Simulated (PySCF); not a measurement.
TDDFT excited states: C3H14OSi3

Species: C3H14OSi3.
Numbering: `[CH3:1][CH2:2][CH2:3][SiH2:4][O:5][SiH2:6][SiH3:7]` (hydrogens: H8, H9, H10 on C1; H11, H12 on C2; H13, H14 on C3; H15, H16 on Si4; H17, H18 on Si6; H19, H20, H21 on Si7)

Structure used (PBE0-D3(BJ)/def2-SVP), in Å, numbered top down from 1:
```
atom  x, y, z in Å
C1    -3.3230   -0.2288   -0.0596
C2    -2.0866   -1.0625    0.2449
C3    -0.7715   -0.4102   -0.1892
Si4   -0.3647    1.2291    0.6390
O5     1.2150    1.6463    0.3304
Si6    2.6645    1.3023   -0.3917
Si7    3.3787   -0.8754    0.1328
H8    -3.3259    0.7237    0.4951
H9    -3.3840    0.0180   -1.1319
H10   -4.2442   -0.7663    0.2115
H11   -2.0468   -1.2753    1.3277
H12   -2.1822   -2.0460   -0.2457
H13    0.0716   -1.0933    0.0159
H14   -0.7662   -0.2472   -1.2827
H15   -1.2327    2.3362    0.1382
H16   -0.5423    1.1104    2.1192
H17    3.6820    2.2785    0.1009
H18    2.5590    1.4526   -1.8784
H19    2.4665   -1.9079   -0.4522
H20    3.4090   -1.0631    1.6170
H21    4.7558   -1.0999   -0.4100
```

Theory: PySCF, TDDFT B3LYP/def2-SVPD, vertical, gas phase, core orbitals frozen in the response.

Q: List the vertical singlet excitations with oscillator strengths and describe the spectrum.

A: 

| state | E (eV) | ν̃ (cm⁻¹) | f | \|μ\| (D) | main configurations (H = HOMO, L = LUMO) |
| --- | --- | --- | --- | --- | --- |
| S1 | 6.04 | 48720 | 0.012 | 0.71 | H→L (98%) |
| S2 | 6.55 | 52860 | 0.0008 | 0.18 | H-1→L (94%) |
| S3 | 6.85 | 55280 | 0.0098 | 0.62 | H→L+1 (92%) |
| S4 | 6.95 | 56040 | 0.021 | 0.89 | H→L+2 (85%), H→L+3 (8%) |
| S5 | 7.09 | 57170 | 0.019 | 0.83 | H-2→L (53%), H→L+4 (21%), H→L+3 (12%) |
| S6 | 7.13 | 57520 | 0.097 | 1.89 | H→L+3 (50%), H-2→L (28%) |
| S7 | 7.26 | 58570 | 0.166 | 2.46 | H→L+4 (57%), H→L+3 (22%) |
| S8 | 7.34 | 59240 | 0.011 | 0.63 | H-1→L+1 (82%) |
| S9 | 7.48 | 60290 | 0.0058 | 0.45 | H→L+5 (76%) |
| S10 | 7.54 | 60840 | 0.0071 | 0.50 | H-1→L+2 (81%) |

Triplets, Tamm–Dancoff:

```
state  E (eV)  λ (nm)  main configurations (H = HOMO, L = LUMO)
   T1    5.52   224.5                                 H→L (91%)
   T2    6.17   201.1                   H→L+2 (68%), H→L+1 (9%)
   T3    6.35   195.2                               H-1→L (86%)
   T4    6.53   189.7     H→L+3 (31%), H→L+1 (30%), H→L+2 (18%)
```

The lowest singlet comes at 205 nm (583 kJ/mol) in the ultraviolet; it is weak; its leading configuration is HOMO→LUMO (98%). The strongest level in the table is S7 at 7.26 eV (171 nm, f = 0.166). Löwdin shares by element: HOMO silicon 48%, oxygen 21% (atoms not listed hold the other 31%); LUMO silicon 53%, oxygen 10% (atoms not listed hold the other 37%). Weighted by f, the mean energy of these states is 7.16 eV. Of the 10 states listed, 6 reach f = 0.01 and none stays under 0.0005. Orbital energies (eV): HOMO-3 -9.12, HOMO-2 -8.58, HOMO-1 -8.04, HOMO -7.55, LUMO -0.53, LUMO+1 0.10, LUMO+2 0.24. All these states lie below the vertical ionisation energy of 9.33 eV (ΔSCF). Only the lowest 10 singlets were computed, as vertical energies without vibronic structure.

On Arm Neoverse V1, one thread, no GPU (shared host), this took 6.6 min of wall time (grids of density and orbitals included) and 1.1 GiB of memory at its peak.

One conformer stands for the species.
